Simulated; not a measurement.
Results of a calculation; reference values are marked as such.
Es+, configuration [Rn] 5f11 7s1 (the NIST ground configuration). Level of theory: scalar-relativistic Kohn-Sham, BLYP, spin-polarised, spherical densities, finite nucleus; open shells are filled with parallel spins first (spin-orbit coupling, left out, can overturn this in heavy ions); Fermi nuclear charge, rms radius 5.85 fm (estimated from 0.836 A^(1/3) + 0.57 fm) (a radial shooting solver on a logarithmic mesh with Libxc functionals).

Unscreened Slater integrals over Kohn-Sham orbitals (hartree). They are taken over the spin-up orbitals. Empty in this configuration: 6d.

F0(7s,7s): 0.25773
F0(7s,5f): 0.32580
G3(7s,5f): 0.018365
F0(7s,6p): 0.31554
G1(7s,6p): 0.033628
F0(7s,6s): 0.32324
G0(7s,6s): 0.011925
F0(7s,6d): 0.27418
G2(7s,6d): 0.11881
F0(5f,5f): 0.80120
F2(5f,5f): 0.39123
F4(5f,5f): 0.25375
F6(5f,5f): 0.18577
F0(5f,6p): 0.62779
F2(5f,6p): 0.27158
G2(5f,6p): 0.17835
G4(5f,6p): 0.13050
F0(5f,6s): 0.73851
G3(5f,6s): 0.22823
F0(5f,6d): 0.38874
F2(5f,6d): 0.10639
F4(5f,6d): 0.053017
G1(5f,6d): 0.059460
G3(5f,6d): 0.042669
G5(5f,6d): 0.031577
F0(6p,6p): 0.55379
F2(6p,6p): 0.30089
F0(6p,6s): 0.61285
G1(6p,6s): 0.37032
F0(6p,6d): 0.37287
F2(6p,6d): 0.15612
G1(6p,6d): 0.15903
G3(6p,6d): 0.097967
F0(6s,6s): 0.70510
F0(6s,6d): 0.38667
G2(6s,6d): 0.066846
F0(6d,6d): 0.30175
F2(6d,6d): 0.15278
F4(6d,6d): 0.098855

Derived for the open shells (J is the average intra-shell exchange parameter used in DFT+U). 5f: F4/F2 = 0.649, F6/F2 = 0.475, J = (286 F2 + 195 F4 + 250 F6)/6435 = 0.03229 hartree.

The run behind this needed 0.45 s of wall time on one thread (processor not recorded).
